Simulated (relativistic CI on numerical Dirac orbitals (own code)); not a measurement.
**Level scheme of Rg⁸⁵⁺**

Calculated at this level of theory: Dirac-Coulomb-Breit CI, orbitals from a KLI potential per configuration, model QED (radiative potential, 1s self-energy scaled to tabulated hydrogen-like ionisation energies up to Z = 110 and extrapolated), unscaled Slater integrals (own radial code, finite nucleus).

Configuration list (outside the closed core [Ne]): 3s2 3p6 3d8, 3s2 3p5 3d9, 3s2 3p4 3d10, 3s 3p6 3d9, 3p6 3d10, 3s2 3p6 3d7 4s, 3s 3p5 3d10, 3s2 3p6 3d7 4p, 3s2 3p6 3d7 4d, 3s2 3p4 3d9 4s, 3s2 3p5 3d8 4s, 3s2 3p6 3d7 4f, 3s2 3p6 3d6 4s2, 3s2 3p4 3d9 4p, 3s2 3p5 3d8 4p, 3s2 3p6 3d6 4s 4p, 3s2 3p4 3d9 4d, 3s 3p5 3d9 4s, 3s2 3p6 3d6 4s 4d, 3s2 3p5 3d8 4d, 3s2 3p6 3d7 5s, 3s2 3p6 3d6 4p2, 3s2 3p5 3d7 4s2, 3s2 3p5 3d8 4f, 3s2 3p6 3d7 5p, 3s 3p5 3d9 4p, 3s2 3p6 3d6 4p 4d, 3s 3p6 3d8 4s, 3s2 3p5 3d7 4s 4p, 3s2 3p6 3d7 5d, 3s2 3p6 3d7 5f, 3s2 3p6 3d7 5g, 3s 3p5 3d9 4d, 3s2 3p4 3d8 4s2, 3s 3p6 3d8 4p, 3p6 3d9 4s. Levels of other configurations are missing.

```tsv
No.	Configuration	Term	J	E (eV)	%	Lifetime (s)
41	3d7(4F) 4s	3F	4	4509.17	41	4.06e-12
42	3d7(4P) 4s	5P	2	4516.52	34	6.20e-12
43	3d7(4P) 4s	5P	1	4516.64	27	8.25e-12
44	3d7(2H) 4s	3H	6	4517.07	100	8.20e-12
45	3d7(4P) 4s	5P	3	4518.44	51	1.17e-11
46	3d7(2H) 4s	1H	5	4521.37	60	4.40e-12
47	3d7(4P) 4s	3P	1	4521.94	49	4.33e-12
48	3d7(2P) 4s	3P	0	4524.46	100	3.51e-12
49	3d7(4P) 4s	3P	2	4525.07	43	3.27e-12
50	3d7(2F) 4s	3F	4	4534.53	66	6.43e-12
51	3d7(2F) 4s	3F	3	4536.23	49	5.96e-12
52	3d7(2F) 4s	1F	3	4541.53	42	4.78e-12
53	3d7(2F) 4s	3F	2	4542.54	57	4.73e-12
54	3d7(2D) 4s	3D	1	4574.46	88	1.65e-12
55	3d7(2D) 4s	3D	2	4576.05	52	1.80e-12
56	3s 3p6 3d9	3D	1	4657.86	100	4.33e-15
57	3s 3p6 3d9	3D	2	4666.46	55	5.02e-15
58	3d7(4F) 4p	5G°	4	4691.60	34	2.00e-13
59	3d7(4F) 4p	5F°	3	4692.08	29	3.64e-14
60	3d7(2H) 4p	3I°	5	4699.41	28	2.00e-13
61	3d7(4F) 4p	5D°	4	4702.69	24	1.49e-14
62	3d7(2D) 4p	3F°	2	4710.06	30	1.09e-13
63	3d7(2P) 4p	3D°	1	4710.20	38	9.01e-14
64	3d7(2H) 4p	3I°	6	4711.26	39	9.96e-12
65	3d7(4P) 4p	5P°	2	4711.84	20	1.68e-13
66	3d7(2P) 4p	3P°	0	4712.50	43	9.33e-12
67	3d7(2H) 4p	3G°	5	4716.34	60	1.20e-14
68	3d7(4P) 4p	3D°	3	4718.56	32	1.59e-14
69	3d7(2P) 4p	3D°	1	4719.56	35	1.28e-14
70	3d7(2F) 4p	3G°	4	4728.37	31	7.01e-14
```

Energies count from the lowest computed level; ° marks odd parity; lifetimes are radiative, by E1, M1, E2, M2 decay to levels of this space only. Percentages are summed over parent terms; the parents shown are those of the largest component, closed shells are left out there.

The mean weight of the leading LS term, summed over parents, in these 30 levels is 49 %, and that of the leading jj configuration (from the same eigenvectors) 100 %, so jj coupling describes them better and the LS labels are nominal.

At this charge energies of transitions that change n are usually good to better than 1 %, and those within a shell (Δn = 0) to a few per cent.

LS names give the leading component of a level, which can be under half, so a name can repeat, a term be missing and a line seem to break the LS rules.

Cost: the calculation behind this took 7 s of wall time on one thread (processor not recorded).
